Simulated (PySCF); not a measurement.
**SMILES C1(Cl)=CC=C(Br)N1C, C$_{5}$H$_{5}$BrClN**

Geometry:
| atom | x (Å) | y (Å) | z (Å) |
| --- | --- | --- | --- |
| C1 | -1.691 | -0.464 | -0.045 |
| N2 | -0.262 | -0.282 | -0.088 |
| C3 | 0.673 | -1.286 | -0.060 |
| Cl4 | 0.190 | -2.927 | -0.019 |
| C5 | 1.939 | -0.748 | -0.072 |
| C6 | 1.779 | 0.662 | -0.106 |
| C7 | 0.425 | 0.909 | -0.111 |
| Br8 | -0.451 | 2.552 | -0.150 |
| H9 | -2.041 | -0.649 | 0.983 |
| H10 | -2.178 | 0.441 | -0.429 |
| H11 | -1.971 | -1.320 | -0.672 |
| H12 | 2.868 | -1.311 | -0.062 |
| H13 | 2.562 | 1.416 | -0.127 |

Level of theory: TDDFT LC-wPBE/def2-SVPD excited states, vertical, gas phase in PySCF 2.14.0. Geometry: PBE0-D3(BJ)/def2-SVP.

The calculation is non-relativistic, which matters for the atoms heavier than Zn.

Q: Give the one- and two-photon strengths of the lowest singlets.

A: δ for parallel linear polarisation; σ at the peak of a Lorentzian of half width 0.1 eV, single beam; Ω is circular over linear.
| state | E (eV) | f | photon λ (nm) | δ (au) | σ (GM) | Ω | main |
| --- | --- | --- | --- | --- | --- | --- | --- |
| S1 | 5.47 | 0.001 | 453 | 3.84 | 0.04 | 1.50 | HOMO→LUMO 0.58, HOMO→LUMO+7 0.15 |
| S2 | 6.10 | 0.307 | 407 | 5.63 | 0.08 | 1.33 | HOMO→LUMO+2 0.79, HOMO→LUMO+1 0.12 |
| S3 | 6.60 | 0.002 | 376 | 0.68 | 0.01 | 1.49 | HOMO→LUMO+1 0.46, HOMO→LUMO+13 0.16 |
| S4 | 6.71 | 0.003 | 370 | 152 | 2.50 | 1.03 | HOMO−1→LUMO+2 0.38, HOMO→LUMO+8 0.28 |
| S5 | 6.76 | 0.003 | 367 | 3.3 | 0.06 | 1.34 | HOMO→LUMO+3 0.64 |

Among these, the strongest one-photon state is S2, the strongest two-photon state S4, with a dipole change of 0.4 D (relaxed, norm of the difference vector).

Run time: the PySCF run behind this (13 atoms in its input) needed 72 s of wall time on one thread of Arm Neoverse V1. The host was shared with other jobs.
